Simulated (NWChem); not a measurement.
# AlH₅O₄; SMILES of its parts O.[OH][Al]([OH])[OH]

```xyz
10

Al     0.0549     0.2223     0.1335
O      1.3364    -0.7592     0.7637
H      1.8170    -0.5971     1.5749
O     -1.5375    -0.0167     0.7657
H     -2.1309     0.7130     0.9463
O      0.3474     1.7692    -0.5402
H      1.2050     2.0431    -0.8661
O     -0.2476    -1.2088    -1.1970
H     -1.1468    -1.4518    -0.9148
H      0.3529    -1.8723    -0.8131
```
Atoms are numbered in this order, from 1.

The geometry was optimised at PBE0/def2-SVP.

Task: List the 6 lowest vertical singlet excitations from BHandHLYP/6-31+G* (spherical d), TDA (NWChem).

Result: 
| state | energy (eV) | oscillator strength | leading excitation (squared amplitude) |
|---|---|---|---|
| S1 | 7.27 | 0.022 | HOMO → LUMO (0.84) |
| S2 | 7.58 | 0.037 | HOMO−1 → LUMO (0.63) |
| S3 | 7.66 | 0.089 | HOMO−2 → LUMO (0.68) |
| S4 | 8.09 | 0.089 | HOMO−3 → LUMO (0.71) |
| S5 | 8.29 | 0.075 | HOMO−4 → LUMO (0.59) |
| S6 | 8.50 | 0.023 | HOMO → LUMO+1 (0.64) |
